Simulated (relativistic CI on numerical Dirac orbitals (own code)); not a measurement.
# Ts LXXXVI: computed level list

Computed by Dirac-Coulomb-Breit CI, KLI orbitals optimised for each configuration, model QED (radiative potential, 1s self-energy scaled to tabulated hydrogen-like ionisation energies up to Z = 110 and extrapolated), unscaled Slater integrals (own radial code, finite nucleus).

CI space (outside the closed core [Ar] 3d10): 4s²4p², 4s²4p4d, 4s4p³, 4s²4d², 4s²4p4f, 4p⁴, 4s4p²4d, 4s²4f², 4s4p²4f, 4s²4d4f, 4p²4d², 4s4p4d², 4p²4f², 4p³4d, 4s4p4d4f, 4p³4f, 4s²4p5s, 4s²4d5s, 4s4p4f², 4s²4f5s, 4s²4p5p, 4p²4d4f, 4s4p4d5s, 4s²4p5d, 4p³5s, 4s4p²5s, 4s²4p5f, 4s4p4f5s, 4s²4p5g, 4s²5s², 4s4p²5p, 4p²4d5s, 4s²4p6s, 4p²4f5s, 4s4p²5d, 4s²4p6p. Levels of other configurations are missing.

The lowest level is 4s²4p² ³P0, with 67 % of that term; Hund's rules for 4s²4p² give ³P with J = 0, in agreement.

```
No.  Configuration  Term  J   E (Ry)    %  Lifetime (s)    jj configuration (%)
  1         4s²4p²    ³P  0    0.000   67                         4p1/2^2 (100)
  2         4s²4p²    ³P  1   91.291  100      1.06e-10       4p1/2 4p3/2 (100)
  3         4s²4p²    ¹D  2   91.803   66      2.75e-10       4p1/2 4p3/2 (100)
  4          4s4p³   ³P°  2  107.559   49      1.00e-11           4s 4p3/2 (99)
  5          4s4p³   ¹P°  1  109.474   31      2.97e-14           4s 4p3/2 (95)
  6        4s²4p4d   ³F°  2  114.398   75      1.22e-11       4p1/2 4d3/2 (100)
  7        4s²4p4d   ³D°  1  117.238   48      9.82e-15        4p1/2 4d3/2 (95)
  8        4s4p²4d    ³D  1  130.886   49      4.62e-12  4s 4p1/2^2 4d3/2 (100)
  9        4s²4p4d   ³P°  2  131.396   48      3.01e-13        4p1/2 4d5/2 (99)
 10        4s4p²4d    ³D  2  131.500   30      4.16e-12  4s 4p1/2^2 4d3/2 (100)
 11        4s²4p4d   ³F°  3  131.597   46      3.53e-13       4p1/2 4d5/2 (100)
 12        4s4p²4d    ³D  3  147.531   39      3.54e-13   4s 4p1/2^2 4d5/2 (99)
 13        4s4p²4d    ³D  2  148.668   26      3.25e-13   4s 4p1/2^2 4d5/2 (99)
 14        4s²4p4f    ³G  3  155.413   73      4.74e-13       4p1/2 4f5/2 (100)
 15        4s²4p4f    ³F  2  156.447   45      4.79e-13        4p1/2 4f5/2 (99)
 16        4s²4p4f    ³D  3  161.066   53      9.54e-13        4p1/2 4f7/2 (99)
 17        4s²4p4f    ³G  4  161.145   42      1.20e-12       4p1/2 4f7/2 (100)
 18        4s4p²4f   ³F°  2  171.973   47      4.00e-13  4s 4p1/2^2 4f5/2 (100)
 19        4s4p²4f   ³F°  3  172.243   30      4.62e-13   4s 4p1/2^2 4f5/2 (99)
 20        4s4p²4f   ³F°  4  177.331   41      1.11e-12  4s 4p1/2^2 4f7/2 (100)
 21        4s4p²4f   ³F°  3  177.931   26      9.70e-13   4s 4p1/2^2 4f7/2 (99)
 22         4s²4p²    ³P  2  183.635   66      1.17e-11            4p3/2^2 (99)
 23         4s²4p²    ¹S  0  184.899   67      1.91e-11            4p3/2^2 (99)
 24          4s4p³   ³D°  2  197.982   50      7.62e-14   4s 4p1/2 4p3/2^2 (99)
 25          4s4p³   ³D°  3  199.363   99      8.95e-14   4s 4p1/2 4p3/2^2 (99)
 26          4s4p³   ³P°  0  200.006   95      3.95e-14   4s 4p1/2 4p3/2^2 (95)
 27          4s4p³   ³P°  1  201.295   35      2.21e-14   4s 4p1/2 4p3/2^2 (96)
 28          4s4p³   ¹D°  2  201.327   72      1.69e-14   4s 4p1/2 4p3/2^2 (93)
 29          4s4p³   ³S°  1  201.587   30      1.42e-14   4s 4p1/2 4p3/2^2 (99)
 30        4s²4p4d   ³D°  2  208.054   49      1.11e-14        4p3/2 4d3/2 (92)
```

Energies count from the lowest computed level; ° marks odd parity; lifetimes are radiative, by E1, M1, E2, M2 decay to levels of this space only. Filled j subshells are mostly left out of the jj labels.

The mean weight of the leading LS term, summed over parents, in these 30 levels is 53 %, and that of the leading jj configuration (from the same eigenvectors) 98 %, so jj coupling describes them better and the LS labels are nominal.

At this charge energies of transitions that change n are usually good to better than 1 %, and those within a shell (Δn = 0) to a few per cent.

LS names give the leading component of a level, which can be under half, so a name can repeat, a term be missing and a line seem to break the LS rules.

The run behind this took 3.4 s of wall time on one thread (processor not recorded).
